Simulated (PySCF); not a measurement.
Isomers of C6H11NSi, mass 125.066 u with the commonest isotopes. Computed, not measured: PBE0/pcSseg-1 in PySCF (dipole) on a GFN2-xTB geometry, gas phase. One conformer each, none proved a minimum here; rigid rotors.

Task: Order these by dipole moment, smallest first.
A. `[CH2:1]=[CH:2][Si@@H:3]([N:4]=[CH2:5])[CH:6]1[CH2:7][CH2:8]1` with C1–C2–Si3–N4 7°, C2–Si3–N4–C5 -123°, C2–Si3–C6–C7 -162°
B. `[CH:1]#[C:2][C@@H:3]1[CH2:4][CH2:5][N:6]([SiH3:7])[CH2:8]1` with C2–C3–C4–C5 -106°, C3–C4–C5–N6 -34°, C4–C5–N6–Si7 -159°, C5–N6–C8–C3 -34°
C. `[CH:1]#[C:2][Si@:3]1([CH3:4])[CH2:5][C@@H:6]([NH2:7])[CH2:8]1` with C5–C6–N7–H 176° and -65°, C2–Si3–C5–C6 -99°, Si3–C5–C6–N7 -132°, C5–C6–C8–Si3 13°, C2–Si3–C8–C6 99°

Result: B (0.50 D), C (0.76 D), A (0.97 D).

Task: Order these by out-of-plane moment Σ m c² = (Ia + Ib − Ic)/2, smallest first.
A. `[CH:1]#[C:2][C@@H:3]1[CH2:4][CH2:5][N:6]([SiH3:7])[CH2:8]1` with C2–C3–C4–C5 -106°, C3–C4–C5–N6 -34°, C4–C5–N6–Si7 -159°, C5–N6–C8–C3 -34°
B. `[CH2:1]=[CH:2][Si@@H:3]([N:4]=[CH2:5])[CH:6]1[CH2:7][CH2:8]1` with C1–C2–Si3–N4 7°, C2–Si3–N4–C5 -123°, C2–Si3–C6–C7 -162°
C. `[CH:1]#[C:2][Si@:3]1([CH3:4])[CH2:5][C@@H:6]([NH2:7])[CH2:8]1` with C5–C6–N7–H 176° and -65°, C2–Si3–C5–C6 -99°, Si3–C5–C6–N7 -132°, C5–C6–C8–Si3 13°, C2–Si3–C8–C6 99°

Result: A (30.71 u·Å²), C (49.61 u·Å²), B (51.08 u·Å²).

Task: Order these by rotational constant C, smallest first.
A. `[CH:1]#[C:2][Si@:3]1([CH3:4])[CH2:5][C@@H:6]([NH2:7])[CH2:8]1` with C5–C6–N7–H 176° and -65°, C2–Si3–C5–C6 -99°, Si3–C5–C6–N7 -132°, C5–C6–C8–Si3 13°, C2–Si3–C8–C6 99°
B. `[CH:1]#[C:2][C@@H:3]1[CH2:4][CH2:5][N:6]([SiH3:7])[CH2:8]1` with C2–C3–C4–C5 -106°, C3–C4–C5–N6 -34°, C4–C5–N6–Si7 -159°, C5–N6–C8–C3 -34°
C. `[CH2:1]=[CH:2][Si@@H:3]([N:4]=[CH2:5])[CH:6]1[CH2:7][CH2:8]1` with C1–C2–Si3–N4 7°, C2–Si3–N4–C5 -123°, C2–Si3–C6–C7 -162°

Result: B (846.2 MHz), A (931.0 MHz), C (990.5 MHz).

| SMILES | point group | Ia (u·Å²) | Ib (u·Å²) | Ic (u·Å²) | κ | μa (D) | μb (D) | μc (D) |
| --- | --- | --- | --- | --- | --- | --- | --- | --- |
| C#C[Si@]1(C)C[C@@H](N)C1 | Cs | 186.23 | 455.85 | 542.86 | -0.80 | 0.06 | 0.76 | 0.00 |
| C=C[Si@@H](N=C)C1CC1 | C1 | 224.50 | 387.91 | 510.24 | -0.50 | 0.00 | 0.86 | 0.44 |
| C#C[C@@H]1CCN([SiH3])C1 | C1 | 118.11 | 540.57 | 597.25 | -0.95 | 0.14 | 0.47 | 0.07 |

Cost: 3 timed runs behind this (PBE0/pcSseg-1 NMR shielding; inputs of 19 atoms) needed 58 s to 1.8 min of wall time each, on one thread of various Arm Neoverse and Intel Xeon processors. The hosts were shared with other jobs, which can slow a run.
